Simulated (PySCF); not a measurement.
Spectrum to structure. The calculation used PySCF 2.14.0, density-fitted response routines, TDDFT PBE0/def2-SVPD, vertical, gas phase, core orbitals frozen in the response. Geometries: GFN2-xTB, one conformer each.

| state | E (eV) | f |
| --- | --- | --- |
| S1 | 6.11 | 0.0030 |
| S2 | 6.80 | 0.391 |
| S3 | 6.93 | 0.023 |
| S4 | 7.03 | 0.0031 |
| S5 | 7.44 | 0.0006 |
| S6 | 7.67 | 0.0060 |

Triplets computed (Tamm–Dancoff): 4.32, 5.99 eV.

Orbital energies (eV): HOMO-3 -9.90, HOMO-2 -9.74, HOMO-1 -9.29, HOMO -7.27, LUMO 0.01, LUMO+1 0.09, LUMO+2 0.65.

Task: Which structure fits? All have the formula C3H7FOSi.
A. `FC/C=C/O[SiH3]`
B. `F[C@H]1C[SiH2]OC1`
C. `O=C([SiH3])CCF`

Result: A. Its S1 lies at 6.11 eV; the nearest of the others has S1 at 6.78 eV. S1 is HOMO→LUMO (76%), HOMO→LUMO+1 (23%). Löwdin shares by element: HOMO carbon 64%, oxygen 22%; LUMO silicon 30%, carbon 12% or more, hydrogen 10% or more, oxygen 10% (atoms not listed hold the other 37%). At the same level the other candidates give, for their lowest levels:
- `F[C@@H]1CO[SiH2]C1`: 6.78 eV (f 0.001); 7.37 eV (f 0.028); 7.45 eV (f 0.023); 7.93 eV (f 0.010); 8.00 eV (f 0.024); T1 6.49 eV; HOMO -8.17, LUMO 0.05 eV
- `O=C([SiH3])CCF`: 3.40 eV (f 0.001); 6.25 eV (f 0.002); 6.71 eV (f 0.132); 6.97 eV (f 0.004); 7.07 eV (f 0.018); T1 2.71 eV; HOMO -6.98, LUMO -1.44 eV

Conformer computed: `[F:1][CH2:2]/[CH:3]=[CH:4]/[O:5][SiH3:6]`: F1–C2–C3–C4 115°, C3–C4–O5–Si6 3°.

Without π bonds the low states may be Rydberg-like; a valence basis with one diffuse set may place them up to an eV too high.

Timing: 3 timed runs behind this (TDDFT PBE0/def2-SVPD; inputs of 13 atoms) needed 20 to 69 s of wall time each, on one thread of various Arm Neoverse and Intel Xeon processors. The hosts were shared with other jobs, which can slow a run.
